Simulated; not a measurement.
Ionisation ladder of polonium, from Po44+ to Po65+. Each ion is in the ground configuration listed by NIST, and IE = E(next ion) - E(this ion). All-electron calculation, non-relativistic Kohn-Sham, LDA (Slater exchange, Perdew-Wang correlation), spin-unpolarised, spherical densities, point nucleus; relativity is left out, which matters for an element this heavy. Program: a radial shooting solver on a logarithmic mesh with Libxc functionals.

species,configuration,E (hartree),"IE, Delta-SCF (eV)",-e(HOMO) (eV),HOMO,<r> HOMO (bohr),"IE, NIST (eV)",kind,error (eV)
Po44+,[Kr] 4d4,-19389.7286,2255.9,2223.5,4d,0.354,2281,theory,-25.1
Po45+,[Kr] 4d3,-19306.8258,2321.1,2288.4,4d,0.352,2345,theory,-23.9
Po46+,[Kr] 4d2,-19221.5282,2386.8,2353.8,4d,0.350,2414,theory,-27.2
Po47+,[Kr] 4d1,-19133.8164,2453.0,2419.8,4d,0.348,2480,theory,-27.0
Po48+,[Kr],-19043.6715,2700.8,2668.7,4p,0.360,2740,theory,-39.2
Po49+,[Ar] 3d10 4s2 4p5,-18944.4179,2765.2,2733.0,4p,0.358,2803,theory,-37.8
Po50+,[Ar] 3d10 4s2 4p4,-18842.7987,2829.8,2797.5,4p,0.356,2873,theory,-43.2
Po51+,[Ar] 3d10 4s2 4p3,-18738.8045,2894.7,2862.2,4p,0.355,2938,theory,-43.3
Po52+,[Ar] 3d10 4s2 4p2,-18632.4280,2959.6,2927.1,4p,0.353,3194,theory,-234.4
Po53+,[Ar] 3d10 4s2 4p1,-18523.6652,3024.5,2992.1,4p,0.352,3268,theory,-243.5
Po54+,[Ar] 3d10 4s2,-18412.5177,3188.7,3157.2,4s,0.356,3450,theory,-261.3
Po55+,[Ar] 3d10 4s1,-18295.3359,3250.2,3220.0,4s,0.354,3524,semi-emp.,-274.0
Po56+,[Ar] 3d10,-18175.8917,5810.5,5735.3,3d,0.152,5785,theory,+25.5
Po57+,[Ar] 3d9,-17962.3594,5961.8,5885.9,3d,0.151,5930,theory,+31.8
Po58+,[Ar] 3d8,-17743.2663,6114.5,6038.0,3d,0.150,6084,theory,+30.5
Po59+,[Ar] 3d7,-17518.5610,6268.6,6191.4,3d,0.149,6248,theory,+20.6
Po60+,[Ar] 3d6,-17288.1929,6424.1,6346.1,3d,0.148,6405,theory,+19.1
Po61+,[Ar] 3d5,-17052.1119,6580.9,6502.3,3d,0.147,6557,theory,+23.9
Po62+,[Ar] 3d4,-16810.2691,6739.0,6659.7,3d,0.147,6856,theory,-117.0
Po63+,[Ar] 3d3,-16562.6164,6898.3,6818.4,3d,0.146,7015,theory,-116.7
Po64+,[Ar] 3d2,-16309.1072,7058.9,6978.4,3d,0.145,7191,theory,-132.1
Po65+,[Ar] 3d1,-16049.6964,7220.7,7139.6,3d,0.144,7350,theory,-129.3

Reference values: NIST Atomic Spectra Database (exp. = measured, semi-emp. = semi-empirical, theory = theoretical value adopted there). Errors are taken from the NIST values before rounding. The ionisation energy per charge of the ion left behind rises most, in proportion, at Po56+ ([Ar] 3d10), from 58.040 to 101.94 eV. Relativity is left out here, which matters for elements this heavy. Spin polarisation and multiplet splitting are left out, so open shells lie too high by an amount that depends on their filling.

Beside tabulated values, note that spin-unpolarised runs miss the spin-polarisation part of the exchange energy of open shells.

Time and hardware: 23 timed runs behind this needed 0.05 to 0.08 s of wall time each (median 0.05 s), on one thread (processor not recorded).
